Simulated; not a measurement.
# Nudged elastic band run: Cl₂H₆OSiSn

Input:

```yaml
crystal:
  periodic: [false, false, false]
  atoms:
    - { symbol: Sn, position_ang: [-0.151525, -0.306785, -0.065805] }
    - { symbol: H, position_ang: [-0.344078, -0.888293, 1.515856] }
    - { symbol: Cl, position_ang: [2.086423, -0.324918, -0.798606] }
    - { symbol: Cl, position_ang: [-1.106304, 1.845273, -0.368751] }
    - { symbol: H, position_ang: [-0.946164, -1.205734, -1.287205] }
    - { symbol: O, position_ang: [1.089284, 1.465097, 1.681731] }
    - { symbol: Si, position_ang: [2.729381, 1.745367, 1.936596] }
    - { symbol: H, position_ang: [3.318673, 0.426508, 2.281436] }
    - { symbol: H, position_ang: [3.392072, 2.336629, 0.739004] }
    - { symbol: H, position_ang: [2.897774, 2.688002, 3.084778] }
    - { symbol: H, position_ang: [0.552464, 2.215253, 1.391665] }
basis:
  gaussian: { orbitals: def2-SVP }
hamiltonian:
  xc: pbe0
  dispersion: d4
neb:
  order_check: false
  images: 7
  f_tol: 0.05
  max_iterations: 60
  final_atoms:
    - { symbol: Sn, position_ang: [0.60233248, 0.23690854, -0.48238342] }
    - { symbol: H, position_ang: [-1.35717965, 0.37886544, 2.90888713] }
    - { symbol: Cl, position_ang: [2.35375276, -0.59544224, -1.78035425] }
    - { symbol: Cl, position_ang: [-0.13668721, 2.19465286, -1.50820957] }
    - { symbol: H, position_ang: [-0.64230638, -0.88992401, -0.25024532] }
    - { symbol: O, position_ang: [1.37881168, 0.7444797, 1.2397083] }
    - { symbol: Si, position_ang: [2.69735732, 1.6534733, 1.71277561] }
    - { symbol: H, position_ang: [3.92630687, 0.80761945, 1.76572907] }
    - { symbol: H, position_ang: [2.92730116, 2.78198543, 0.75941852] }
    - { symbol: H, position_ang: [2.40791961, 2.19478136, 3.07146984] }
    - { symbol: H, position_ang: [-0.63960863, 0.48899919, 2.67390308] }
  initial_path:
    images:
      - { positions_ang: [[-0.151525, -0.306785, -0.065805], [-0.344078, -0.888293, 1.515856], [2.086423, -0.324918, -0.798606], [-1.106304, 1.845273, -0.368751], [-0.946164, -1.205734, -1.287205], [1.089284, 1.465097, 1.681731], [2.729381, 1.745367, 1.936596], [3.318673, 0.426508, 2.281436], [3.392072, 2.336629, 0.739004], [2.897774, 2.688002, 3.084778], [0.552464, 2.215253, 1.391665]] }
      - { positions_ang: [[-0.11728021, -0.22114679, -0.05309943], [-0.26419, -0.6626553, 1.65561269], [2.1301552, -0.24472781, -0.80072369], [-1.10571433, 1.89249163, -0.47710535], [-0.92490321, -1.24437535, -1.11861173], [1.11818382, 1.54637432, 1.44168429], [2.68979221, 1.72762212, 1.87553156], [3.24440528, 0.39145991, 2.1451037], [3.45211784, 2.38064334, 0.83982753], [2.73538333, 2.5468266, 3.07448447], [0.56005007, 1.88388632, 1.52799496]] }
      - { positions_ang: [[-0.08303543, -0.13550858, -0.04039386], [-0.18430201, -0.4370176, 1.79536938], [2.17388739, -0.16453761, -0.80284138], [-1.10512466, 1.93971026, -0.5854597], [-0.90364243, -1.2830167, -0.95001846], [1.14708364, 1.62765165, 1.20163758], [2.65020343, 1.70987724, 1.81446713], [3.17013756, 0.35641182, 2.0087714], [3.51216367, 2.42465769, 0.94065105], [2.57299267, 2.4056512, 3.06419094], [0.56763615, 1.55251964, 1.66432493]] }
      - { positions_ang: [[-0.04879064, -0.04987037, -0.0276883], [-0.10441401, -0.2113799, 1.93512606], [2.21761959, -0.08434742, -0.80495907], [-1.10453499, 1.98692889, -0.69381405], [-0.88238164, -1.32165806, -0.7814252], [1.17598346, 1.70892897, 0.96159088], [2.61061464, 1.69213236, 1.75340269], [3.09586984, 0.32136373, 1.87243909], [3.57220951, 2.46867203, 1.04147458], [2.410602, 2.2644758, 3.05389742], [0.57522222, 1.22115297, 1.80065489]] }
      - { positions_ang: [[-0.01454585, 0.03576783, -0.01498273], [-0.02452601, 0.0142578, 2.07488275], [2.26135178, -0.00415722, -0.80707676], [-1.10394532, 2.03414751, -0.8021684], [-0.86112085, -1.36029941, -0.61283193], [1.20488328, 1.7902063, 0.72154417], [2.57102586, 1.67438748, 1.69233826], [3.02160212, 0.28631564, 1.73610679], [3.63225534, 2.51268637, 1.14229811], [2.24821134, 2.1233004, 3.04360389], [0.5828083, 0.88978629, 1.93698485]] }
      - { positions_ang: [[0.13967373, 0.08605301, -0.1318329], [-0.35768942, 0.10540971, 2.28338385], [2.28445203, -0.15197847, -1.05039613], [-0.86213079, 2.07427385, -0.97867869], [-0.80641724, -1.24270556, -0.52218528], [1.24836538, 1.52877465, 0.8510852], [2.60260872, 1.66915894, 1.6974476], [3.24777831, 0.41664159, 1.74351236], [3.4560168, 2.58001114, 1.04657821], [2.28813841, 2.14117064, 3.05057038], [0.27720407, 0.78958951, 2.12121441]] }
      - { positions_ang: [[0.29389331, 0.13633819, -0.24868308], [-0.69085283, 0.19656162, 2.49188494], [2.30755227, -0.29979973, -1.2937155], [-0.62031626, 2.11440019, -1.15518898], [-0.75171362, -1.12511171, -0.43153862], [1.29184748, 1.267343, 0.98062624], [2.63419159, 1.66393039, 1.70255693], [3.4739545, 0.54696754, 1.75091793], [3.27977825, 2.6473359, 0.95085831], [2.32806547, 2.15904088, 3.05753686], [-0.02840017, 0.68939274, 2.30544397]] }
      - { positions_ang: [[0.44811289, 0.18662337, -0.36553325], [-1.02401624, 0.28771353, 2.70038604], [2.33065252, -0.44762098, -1.53703488], [-0.37850174, 2.15452652, -1.33169928], [-0.69701, -1.00751786, -0.34089197], [1.33532958, 1.00591135, 1.11016727], [2.66577445, 1.65870184, 1.70766627], [3.70013069, 0.67729349, 1.7583235], [3.10353971, 2.71466066, 0.85513842], [2.36799254, 2.17691112, 3.06450335], [-0.3340044, 0.58919596, 2.48967352]] }
      - { positions_ang: [[0.60233248, 0.23690854, -0.48238342], [-1.35717965, 0.37886544, 2.90888713], [2.35375276, -0.59544224, -1.78035425], [-0.13668721, 2.19465286, -1.50820957], [-0.64230638, -0.88992401, -0.25024532], [1.37881168, 0.7444797, 1.2397083], [2.69735732, 1.6534733, 1.71277561], [3.92630687, 0.80761945, 1.76572907], [2.92730116, 2.78198543, 0.75941852], [2.40791961, 2.19478136, 3.07146984], [-0.63960863, 0.48899919, 2.67390308]] }
```

Launched with:

```bash
$ dft run input.yaml --threads 4 --pin off --max-ram 5120MiB --backend cpu --events-out ev --progress --plain --runs-dir out
```

Output, in part (warnings, iteration lines, the closing report on the highest movable image, with atoms numbered from 0):

```
NEB end point (image 0): max|allowed force component| = 2.313e-2 eV/Å (the criterion of neb.relax_end_points is 1.000e-2)
NEB end point (image 8): max|allowed force component| = 2.087e-2 eV/Å (the criterion of neb.relax_end_points is 1.000e-2)
NEB iter   1: max|band force component| = 4.495e1 eV/Å  barrier→ = 5.8179 eV  barrier← = 5.5430 eV  Δτ_max = 0.2000 Å  (228 SCF iters)
NEB iter   2: max|band force component| = 3.869e0 eV/Å  barrier→ = 2.5048 eV  barrier← = 2.2298 eV  Δτ_max = 0.2000 Å  (211 SCF iters)
NEB iter   3: max|band force component| = 2.422e0 eV/Å  barrier→ = 1.8842 eV  barrier← = 1.6092 eV  Δτ_max = 0.2000 Å  (193 SCF iters)
NEB iter   4: max|band force component| = 7.987e-1 eV/Å  barrier→ = 1.6029 eV  barrier← = 1.3279 eV  Δτ_max = 0.2000 Å  (195 SCF iters)
NEB iter   5: max|band force component| = 2.156e0 eV/Å  barrier→ = 1.5998 eV  barrier← = 1.3248 eV  Δτ_max = 0.1000 Å  (192 SCF iters)
NEB iter   6: max|band force component| = 8.700e-1 eV/Å  barrier→ = 1.4991 eV  barrier← = 1.2241 eV  Δτ_max = 0.1962 Å  (192 SCF iters)
NEB iter   7: max|band force component| = 6.156e-1 eV/Å  barrier→ = 1.3545 eV  barrier← = 1.0795 eV  CI = image 4  Δτ_max = 0.2000 Å  (188 SCF iters)
NEB iter   8: max|band force component| = 1.226e0 eV/Å  barrier→ = 1.5747 eV  barrier← = 1.2997 eV  CI = image 4  Δτ_max = 0.1007 Å  (194 SCF iters)
NEB iter   9: max|band force component| = 2.481e-1 eV/Å  barrier→ = 1.5377 eV  barrier← = 1.2627 eV  CI = image 4  Δτ_max = 0.1036 Å  (191 SCF iters)
NEB iter  10: max|band force component| = 2.413e-1 eV/Å  barrier→ = 1.5136 eV  barrier← = 1.2386 eV  CI = image 4  Δτ_max = 0.1999 Å  (192 SCF iters)
NEB iter  11: max|band force component| = 3.673e-1 eV/Å  barrier→ = 1.5031 eV  barrier← = 1.2281 eV  CI = image 4  Δτ_max = 0.1004 Å  (190 SCF iters)
NEB iter  12: max|band force component| = 1.897e-1 eV/Å  barrier→ = 1.4875 eV  barrier← = 1.2125 eV  CI = image 4  Δτ_max = 0.1005 Å  (190 SCF iters)
NEB iter  13: max|band force component| = 1.446e-1 eV/Å  barrier→ = 1.4765 eV  barrier← = 1.2016 eV  CI = image 4  Δτ_max = 0.0999 Å  (190 SCF iters)
NEB iter  14: max|band force component| = 2.267e-1 eV/Å  barrier→ = 1.4709 eV  barrier← = 1.1959 eV  CI = image 4  Δτ_max = 0.0500 Å  (189 SCF iters)
NEB iter  15: max|band force component| = 1.682e-1 eV/Å  barrier→ = 1.4687 eV  barrier← = 1.1937 eV  CI = image 4  Δτ_max = 0.0502 Å  (190 SCF iters)
NEB iter  16: max|band force component| = 1.617e-1 eV/Å  barrier→ = 1.4673 eV  barrier← = 1.1924 eV  CI = image 4  Δτ_max = 0.0500 Å  (188 SCF iters)
NEB iter  17: max|band force component| = 1.684e-1 eV/Å  barrier→ = 1.4662 eV  barrier← = 1.1912 eV  CI = image 4  Δτ_max = 0.0252 Å  (189 SCF iters)
NEB iter  18: max|band force component| = 1.500e-1 eV/Å  barrier→ = 1.4656 eV  barrier← = 1.1907 eV  CI = image 4  Δτ_max = 0.0250 Å  (188 SCF iters)
NEB iter  19: max|band force component| = 1.193e-1 eV/Å  barrier→ = 1.4648 eV  barrier← = 1.1899 eV  CI = image 4  Δτ_max = 0.0250 Å  (193 SCF iters)
NEB iter  20: max|band force component| = 1.046e-1 eV/Å  barrier→ = 1.4641 eV  barrier← = 1.1891 eV  CI = image 4  Δτ_max = 0.0252 Å  (188 SCF iters)
NEB iter  21: max|band force component| = 8.028e-2 eV/Å  barrier→ = 1.4635 eV  barrier← = 1.1885 eV  CI = image 4  Δτ_max = 0.0250 Å  (190 SCF iters)
NEB iter  22: max|band force component| = 8.412e-2 eV/Å  barrier→ = 1.4630 eV  barrier← = 1.1880 eV  CI = image 4  Δτ_max = 0.0125 Å  (186 SCF iters)
NEB iter  23: max|band force component| = 4.388e-2 eV/Å  barrier→ = 1.4628 eV  barrier← = 1.1878 eV  CI = image 4  Δτ_max = 0.0250 Å  (327 SCF iters)
NEB iter  24: max|band force component| = 4.863e-2 eV/Å  barrier→ = 1.4625 eV  barrier← = 1.1875 eV  CI = image 4  Δτ_max = 0.0000 Å  (53 SCF iters)
Total energy: -40875.05270110 eV, -1502.1304806597 hartree
Atom 0 at     0.111534     0.219499    -0.094649 Å, force     0.002112     0.009766    -0.006891 eV/Å
Atom 1 at    -0.888907     0.673397     1.612870 Å, force    -0.003065    -0.001434    -0.003850 eV/Å
Atom 2 at     2.111641     0.173800    -1.368003 Å, force     0.004321    -0.008588     0.004252 eV/Å
Atom 3 at    -1.114657     1.821598    -1.273461 Å, force    -0.006919    -0.000520     0.004037 eV/Å
Atom 4 at    -0.438080    -1.391915    -0.122401 Å, force     0.002076    -0.000402     0.000837 eV/Å
Atom 5 at     1.230942     0.939802     1.552943 Å, force    -0.012896    -0.000477     0.017467 eV/Å
Atom 6 at     2.789817     1.531431     1.884488 Å, force     0.005877    -0.000029    -0.005957 eV/Å
Atom 7 at     3.773990     0.418384     1.798978 Å, force    -0.002083     0.001324    -0.002831 eV/Å
Atom 8 at     3.135039     2.616308     0.926924 Å, force     0.000070     0.002641     0.001476 eV/Å
Atom 9 at     2.734162     2.065844     3.274450 Å, force     0.001538    -0.002284     0.000805 eV/Å
Atom 10 at     0.072519     0.928252     1.918559 Å, force     0.008970     0.000001    -0.009347 eV/Å
Dipole moment:     0.014293    -0.210172     0.489839 e Å
```

The run converged. The band force fell under the threshold earlier too, but the program's further tests of the path sent the band on. A vibrational analysis at the climbing image gives one clearly imaginary mode, 1336i cm⁻¹: a first-order saddle point. The orbitals stay closed-shell, which can raise the energy where a bond breaks towards radicals; this wasn't checked here.

Final band (atoms are numbered from 1 in the order of the input):

```tsv
image	path coordinate (Å)	energy (kJ/mol)	Sn1–H2 (Å)	O6–H11 (Å)	Sn1–O6 (Å)
0	0.00	0.0	1.70	0.97	2.78
1	1.19	8.9	1.70	0.96	2.89
2	2.37	22.3	1.70	0.96	2.94
3	3.56	41.8	1.72	0.96	2.52
4	4.74	141.1	2.03	1.21	2.12
5	5.59	48.4	2.61	1.89	1.97
6	6.43	27.8	3.28	2.43	1.96
7	7.28	26.8	3.66	2.52	1.96
8	8.13	26.5	3.92	2.49	1.96
```

Time of the run: 5.9 min on 4 threads of Arm Neoverse V2 (shared host), peak memory 0.37 GiB.
